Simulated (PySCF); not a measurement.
Calculation: PBE-D3(BJ)/def2-TZVP // PBE0-D4/def2-TZVP in PySCF 2.14.0.

```python
import json, numpy as np
from pyscf import gto, dft
from fastk import lowrank_exchange
atoms = """
N     -0.657841     1.385145    -0.564384
C     -0.193589     0.328504     0.334876
Si    -1.096515    -1.271080    -0.080168
Si     1.664141     0.109693     0.117606
H     -1.655363     1.537955    -0.482076
H     -0.196918     2.267218    -0.378151
H     -0.368639     0.524955     1.408026
H     -2.565452    -1.017284    -0.057550
H     -0.720855    -1.763248    -1.430151
H     -0.775210    -2.310411     0.934658
H      2.330917     1.431488     0.293665
H      1.987697    -0.408237    -1.236228
H      2.185737    -0.829718     1.146572
"""
def scf(charge, spin, dm0=None):
    mol = gto.M(atom=atoms, basis='def2-tzvp', ecp={}, charge=charge, spin=spin, verbose=4, max_memory=5040)
    mf = dft.KS(mol, xc='pbe').density_fit(auxbasis="def2-universal-jkfit")
    mf.disp = 'd3bj'
    mf.grids.level = 3
    mf.conv_tol = 1e-8
    mf.max_cycle = 60
    mf.kernel(dm0)
    if not mf.converged:
        mf = mf.newton().run(mf.mo_coeff, mf.mo_occ).undo_soscf()
    return mf
mf = scf(0, 0)
lowrank_exchange(mf)  # same exchange matrices as the stock routine, built faster for response steps
e, occ = np.ravel(mf.mo_energy), np.ravel(mf.mo_occ)
ev = 27.211386245988
occupied, empty = np.sort(e[occ > 0]) * ev, np.sort(e[occ == 0]) * ev
print("highest occupied levels (eV):", np.round(occupied[-6:], 3))
print("lowest empty levels (eV):", np.round(empty[:6], 3))
res = dict(converged=bool(mf.converged), energy=mf.e_tot, dispersion=float(mf.get_dispersion()) if mf.do_disp() else 0.0, nlc=bool(mf.do_nlc()), nao=mf.mol.nao, cycles=mf.cycles,
           occupied=occupied[-8:].tolist(), empty=empty[:8].tolist(), dipole=mf.dip_moment().tolist(), s2=float(mf.spin_square()[0]),
           mulliken=mf.mulliken_pop(verbose=3)[1].tolist(), meta_lowdin=mf.mulliken_meta(verbose=3)[1].tolist())
mf.grids = dft.gen_grid.Grids(mf.mol).set(level=1).build()  # coarser grid for the response steps
for singlet, n in ((True, 6), (False, 3)):
    td = mf.TDA(); td.singlet = singlet; td.nstates = n; td.conv_tol = 1e-4; td.kernel(); td.analyze(verbose=3)
    res["singlets" if singlet else "triplets"] = dict(e=(td.e * ev).tolist(), converged=np.ravel(td.converged).tolist(), f=td.oscillator_strength().tolist() if singlet else None)
dm = mf.make_rdm1()
res["vertical"] = []
for charge, spin in [(1, 1)]:
    ion = scf(charge, spin, np.array([dm / 2, dm / 2]) if dm.ndim == 2 else dm.sum(0))
    res["vertical"].append(dict(charge=charge, spin=spin, energy=ion.e_tot, converged=bool(ion.converged), s2=float(ion.spin_square()[0]), homo=float(np.ravel(ion.mo_energy)[np.ravel(ion.mo_occ) > 0].max() * ev)))
json.dump(res, open("result.json", "w"))
```

Output (fastk is a local helper that only speeds up exchange builds; the second block of atomic charges is the meta-Löwdin one):

```
nuclear repulsion = 225.100414576998
number of shells = 84
number of NR pGTOs = 290
number of NR cGTOs = 190
basis = def2-tzvp
ecp = {}

******** <class 'pyscf.df.df_jk.DFRKS'> ********
method = DFRKS
initial guess = minao
damping factor = 0
level_shift factor = 0
DIIS = <class 'pyscf.scf.diis.CDIIS'>
diis_start_cycle = 1
diis_space = 8
diis_damp = 0
SCF conv_tol = 1e-08
SCF conv_tol_grad = None
SCF max_cycles = 60
direct_scf = False
XC library pyscf.dft.libxc version 7.1.2
    S. Lehtola, C. Steigemann, M. J. T. Oliveira, and M. A. L. Marques,  SoftwareX 7, 1–5 (2018)
XC functionals = pbe
    J. P. Perdew, K. Burke, and M. Ernzerhof,  Phys. Rev. Lett. 77, 3865 (1996)
    J. P. Perdew, K. Burke, and M. Ernzerhof,  Phys. Rev. Lett. 78, 1396 (1997)
    J. P. Perdew, K. Burke, and M. Ernzerhof,  Phys. Rev. Lett. 77, 3865 (1996)
    J. P. Perdew, K. Burke, and M. Ernzerhof,  Phys. Rev. Lett. 78, 1396 (1997)
radial grids:
    Treutler-Ahlrichs [JCP 102, 346 (1995); DOI:10.1063/1.469408] (M4) radial grids

becke partition: Becke, JCP 88, 2547 (1988); DOI:10.1063/1.454033
grids dens level: 3
symmetrized grids: False
small_rho_cutoff = 0
Initial guess from minao.
tot grids = 154656
Calc dispersion correction with DFTD3.
Parameters: xc=pbe, version=d3bj, atm=False
init E= -676.785277774511
  HOMO = -0.288655968602928  LUMO = -0.0543370235073884  gap/eV = 6.37614
cycle= 1 E= -676.801827753963  delta_E= -0.0165  |g|= 0.494  |ddm|= 2.52
  HOMO = -0.106120053672758  LUMO = 0.00274351517218421  gap/eV = 2.96233
cycle= 2 E= -676.657664230662  delta_E= 0.144  |g|= 0.905  |ddm|= 1.53
  HOMO = -0.219318371951825  LUMO = -0.0208856721753655  gap/eV = 5.39963
cycle= 3 E= -676.858185532374  delta_E= -0.201  |g|= 0.0981  |ddm|= 1.17
  HOMO = -0.207297368753814  LUMO = -0.0212541492995188  gap/eV = 5.06249
cycle= 4 E= -676.860709752951  delta_E= -0.00252  |g|= 0.0215  |ddm|= 0.113
  HOMO = -0.209680871524291  LUMO = -0.0212635405678342  gap/eV = 5.12710
cycle= 5 E= -676.860787428617  delta_E= -7.77e-05  |g|= 0.0138  |ddm|= 0.0263
  HOMO = -0.209497781131518  LUMO = -0.0214941190749816  gap/eV = 5.11584
cycle= 6 E= -676.860833211969  delta_E= -4.58e-05  |g|= 0.00227  |ddm|= 0.0103
  HOMO = -0.209453234344942  LUMO = -0.021400617675349  gap/eV = 5.11717
cycle= 7 E= -676.860834742396  delta_E= -1.53e-06  |g|= 0.000422  |ddm|= 0.00236
  HOMO = -0.209434852233134  LUMO = -0.0213809163698082  gap/eV = 5.11721
cycle= 8 E= -676.860834806026  delta_E= -6.36e-08  |g|= 0.000102  |ddm|= 0.000552
  HOMO = -0.209440962779336  LUMO = -0.0213894063050401  gap/eV = 5.11714
cycle= 9 E= -676.860834809345  delta_E= -3.32e-09  |g|= 3.26e-05  |ddm|= 0.000151
  HOMO = -0.20944000272538  LUMO = -0.0213870731226793  gap/eV = 5.11718
Extra cycle  E= -676.860834809315  delta_E= 2.96e-11  |g|= 3.53e-05  |ddm|= 7.53e-05
converged SCF energy = -676.860834809315
highest occupied levels (eV): [-8.369 -8.232 -8.17  -8.128 -7.202 -5.699]
lowest empty levels (eV): [-0.582 -0.17   0.318  0.524  0.64   0.912]
Calc dispersion correction with DFTD3.
Parameters: xc=pbe, version=d3bj, atm=False
Dipole moment(X, Y, Z, Debye): -0.66691,  1.18125,  1.06969
 ** Mulliken atomic charges  **
charge of    0N =     -0.49738
charge of    1C =     -0.09306
charge of    2Si =      0.10700
charge of    3Si =      0.10689
charge of    4H =      0.21515
charge of    5H =      0.21515
charge of    6H =      0.09577
charge of    7H =     -0.03277
charge of    8H =     -0.01462
charge of    9H =     -0.02741
charge of   10H =     -0.03277
charge of   11H =     -0.01457
charge of   12H =     -0.02736
 ** Mulliken atomic charges  **
charge of    0N =     -0.50204
charge of    1C =     -0.42165
charge of    2Si =      0.42844
charge of    3Si =      0.42841
charge of    4H =      0.22124
charge of    5H =      0.22124
charge of    6H =      0.10794
charge of    7H =     -0.08419
charge of    8H =     -0.07600
charge of    9H =     -0.08161
charge of   10H =     -0.08419
charge of   11H =     -0.07599
charge of   12H =     -0.08159
tot grids = 45376

******** <class 'pyscf.tdscf.rks.TDA'> for <class 'pyscf.df.df_jk.DFRKS'> ********
nstates = 6 singlet
deg_eia_thresh = 1.000e-03
wfnsym = None
conv_tol = 0.0001
eigh lindep = 1e-12
eigh level_shift = 0
eigh max_cycle = 100

Excitation energies (eV)
[5.18078739 5.6861158  6.09324772 6.24622753 6.35352939 6.67113866]

** Singlet excitation energies and oscillator strengths **
Excited State   1:      5.18079 eV    239.32 nm  f=0.0019
Excited State   2:      5.68612 eV    218.05 nm  f=0.0148
Excited State   3:      6.09325 eV    203.48 nm  f=0.0118
Excited State   4:      6.24623 eV    198.49 nm  f=0.0010
Excited State   5:      6.35353 eV    195.14 nm  f=0.0048
Excited State   6:      6.67114 eV    185.85 nm  f=0.0233

******** <class 'pyscf.tdscf.rks.TDA'> for <class 'pyscf.df.df_jk.DFRKS'> ********
nstates = 3 triplet
deg_eia_thresh = 1.000e-03
wfnsym = None
conv_tol = 0.0001
eigh lindep = 1e-12
eigh level_shift = 0
eigh max_cycle = 100

Excitation energies (eV)
[5.00114873 5.39909859 5.92449166]

** Triplet excitation energies and oscillator strengths **
Excited State   1:      5.00115 eV    247.91 nm  f=0.0000
Excited State   2:      5.39910 eV    229.64 nm  f=0.0000
Excited State   3:      5.92449 eV    209.27 nm  f=0.0000

nuclear repulsion = 225.100414576998
number of shells = 84
number of NR pGTOs = 290
number of NR cGTOs = 190
basis = def2-tzvp
ecp = {}

******** <class 'pyscf.df.df_jk.DFUKS'> ********
method = DFUKS
initial guess = minao
damping factor = 0
level_shift factor = 0
DIIS = <class 'pyscf.scf.diis.CDIIS'>
diis_start_cycle = 1
diis_space = 8
diis_damp = 0
SCF conv_tol = 1e-08
SCF conv_tol_grad = None
SCF max_cycles = 60
direct_scf = False
number electrons alpha = 25  beta = 24
XC library pyscf.dft.libxc version 7.1.2
    S. Lehtola, C. Steigemann, M. J. T. Oliveira, and M. A. L. Marques,  SoftwareX 7, 1–5 (2018)
XC functionals = pbe
    J. P. Perdew, K. Burke, and M. Ernzerhof,  Phys. Rev. Lett. 77, 3865 (1996)
    J. P. Perdew, K. Burke, and M. Ernzerhof,  Phys. Rev. Lett. 78, 1396 (1997)
    J. P. Perdew, K. Burke, and M. Ernzerhof,  Phys. Rev. Lett. 77, 3865 (1996)
    J. P. Perdew, K. Burke, and M. Ernzerhof,  Phys. Rev. Lett. 78, 1396 (1997)
radial grids:
    Treutler-Ahlrichs [JCP 102, 346 (1995); DOI:10.1063/1.469408] (M4) radial grids

becke partition: Becke, JCP 88, 2547 (1988); DOI:10.1063/1.454033
grids dens level: 3
symmetrized grids: False
small_rho_cutoff = 0
tot grids = 154656
Calc dispersion correction with DFTD3.
Parameters: xc=pbe, version=d3bj, atm=False
init E= -676.860834809315
  alpha nocc = 25  HOMO = -0.209442694121801  LUMO = -0.021389854877097
  beta  nocc = 24  HOMO = -0.26468952276846  LUMO = -0.209442694121794

WARN: HOMO -0.209442694121801 >= LUMO -0.209442694121794

cycle= 1 E= -676.43708548162  delta_E= 0.424  |g|= 0.377  |ddm|= 0.608
  alpha nocc = 25  HOMO = -0.46898039685349  LUMO = -0.274831461198609
  beta  nocc = 24  HOMO = -0.472468132434982  LUMO = -0.468580795811979

WARN: HOMO -0.46898039685349 >= LUMO -0.468580795811979

cycle= 2 E= -675.879571577335  delta_E= 0.558  |g|=  1.1  |ddm|= 0.995
  alpha nocc = 25  HOMO = -0.472745254548944  LUMO = -0.214718210807766
  beta  nocc = 24  HOMO = -0.469908928277898  LUMO = -0.464231570437515
  HOMO = -0.469908928278  LUMO = -0.464231570438  gap/eV = 0.15449
cycle= 3 E= -676.517885940358  delta_E= -0.638  |g|= 0.118  |ddm|= 0.755
  alpha nocc = 25  HOMO = -0.467684104065845  LUMO = -0.208291727295708
  beta  nocc = 24  HOMO = -0.464970188713135  LUMO = -0.454715451894313
  HOMO = -0.464970188713  LUMO = -0.454715451894  gap/eV = 0.27905
cycle= 4 E= -676.521980529039  delta_E= -0.00409  |g|= 0.0914  |ddm|= 0.193
  alpha nocc = 25  HOMO = -0.460477118220407  LUMO = -0.203958515648491
  beta  nocc = 24  HOMO = -0.457852435572426  LUMO = -0.448453583724295
  HOMO = -0.457852435572  LUMO = -0.448453583724  gap/eV = 0.25576
cycle= 5 E= -676.526318821553  delta_E= -0.00434  |g|= 0.0293  |ddm|= 0.0824
  alpha nocc = 25  HOMO = -0.462642358511537  LUMO = -0.2053969242829
  beta  nocc = 24  HOMO = -0.460141981518076  LUMO = -0.45000685287692
  HOMO = -0.460141981518  LUMO = -0.450006852877  gap/eV = 0.27579
cycle= 6 E= -676.526808162177  delta_E= -0.000489  |g|= 0.00745  |ddm|= 0.0292
  alpha nocc = 25  HOMO = -0.46289377881124  LUMO = -0.205717059352473
  beta  nocc = 24  HOMO = -0.46047431275736  LUMO = -0.450211045508686
  HOMO = -0.460474312757  LUMO = -0.450211045509  gap/eV = 0.27928
cycle= 7 E= -676.526845288814  delta_E= -3.71e-05  |g|= 0.0019  |ddm|= 0.00759
  alpha nocc = 25  HOMO = -0.462810958634537  LUMO = -0.205770251144205
  beta  nocc = 24  HOMO = -0.460412738552394  LUMO = -0.450314841392259
  HOMO = -0.460412738552  LUMO = -0.450314841392  gap/eV = 0.27478
cycle= 8 E= -676.526847392651  delta_E= -2.1e-06  |g|= 0.000994  |ddm|= 0.00286
  alpha nocc = 25  HOMO = -0.462876651704672  LUMO = -0.205780647074535
  beta  nocc = 24  HOMO = -0.460480388476755  LUMO = -0.450306180693103
  HOMO = -0.460480388477  LUMO = -0.450306180693  gap/eV = 0.27685
cycle= 9 E= -676.52684805876  delta_E= -6.66e-07  |g|= 0.000191  |ddm|= 0.00118
  alpha nocc = 25  HOMO = -0.462867751713599  LUMO = -0.205778023625639
  beta  nocc = 24  HOMO = -0.460472196166355  LUMO = -0.450288982302649
  HOMO = -0.460472196166  LUMO = -0.450288982303  gap/eV = 0.27710
cycle= 10 E= -676.526848080407  delta_E= -2.16e-08  |g|= 0.000116  |ddm|= 0.000314
  alpha nocc = 25  HOMO = -0.462864206904866  LUMO = -0.205774324074205
  beta  nocc = 24  HOMO = -0.460469046795515  LUMO = -0.450282130050543
  HOMO = -0.460469046796  LUMO = -0.450282130051  gap/eV = 0.27720
cycle= 11 E= -676.526848089424  delta_E= -9.02e-09  |g|= 2.26e-05  |ddm|= 0.000121
  alpha nocc = 25  HOMO = -0.462867261448852  LUMO = -0.205776036163633
  beta  nocc = 24  HOMO = -0.460472420805137  LUMO = -0.450287396791447
  HOMO = -0.460472420805  LUMO = -0.450287396791  gap/eV = 0.27715
Extra cycle  E= -676.526848088836  delta_E= 5.88e-10  |g|= 3.87e-05  |ddm|= 5.07e-05
converged SCF energy = -676.526848088836  <S^2> = 0.75243039  2S+1 = 2.0024289
```

Cost: roughly 2.2 core-minutes.
